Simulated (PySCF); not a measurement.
A species of formula C6H8Si has this rotational fingerprint, computed with PBE0-D3(BJ)/def2-SVP geometry optimisation, gas phase (PySCF):

```
Rotational constants : A = 5354, B = 1491, C = 1182 MHz
Dipole components    : |μa| = 0.93 D, |μb| = 0.02 D, |μc| = 0.00 D
Inertial defect      : -5.88 u·Å²
κ                    : -0.85
```

Question: Which structure is it? (One computed conformer of each.)
A. `[SiH3]c1ccccc1`
B. `C#C[SiH]1CC=CC1`
C. `C#C[Si](C)(C)C#C`

Answer: A. It is [SiH3]c1ccccc1, an asymmetric top, point group Cs. The candidates at the same level (rigid rotor, commonest isotopes):

```csv
SMILES,A (MHz),B (MHz),C (MHz),μa (D),μb (D),μc (D),Δ (u·Å²),point group,rotor
C#C[Si](C)(C)C#C,2313,1642,1380,0.01,0.45,0.00,-160.23,–,asymmetric top
C#C[SiH]1CC=CC1,4331,1498,1334,0.06,0.00,0.36,-75.24,Cs,asymmetric top
[SiH3]c1ccccc1,5354,1491,1182,0.93,0.02,0.00,-5.88,Cs,asymmetric top
```

`C#C[SiH]1CC=CC1` has A 19 % too low; `C#C[Si](C)(C)C#C` has A 57 % too low. In the right answer the mirror of this Cs structure is the ab plane, so μc vanishes by symmetry. No structure here is proved a minimum.

Run times: 3 timed runs behind this (PBE0-D3(BJ)/def2-SVP geometry optimisation; inputs of 15 atoms) took 54 s to 2.2 min of wall time each, on one thread of AMD EPYC (where recorded). Some hosts were shared, so the times are rough.
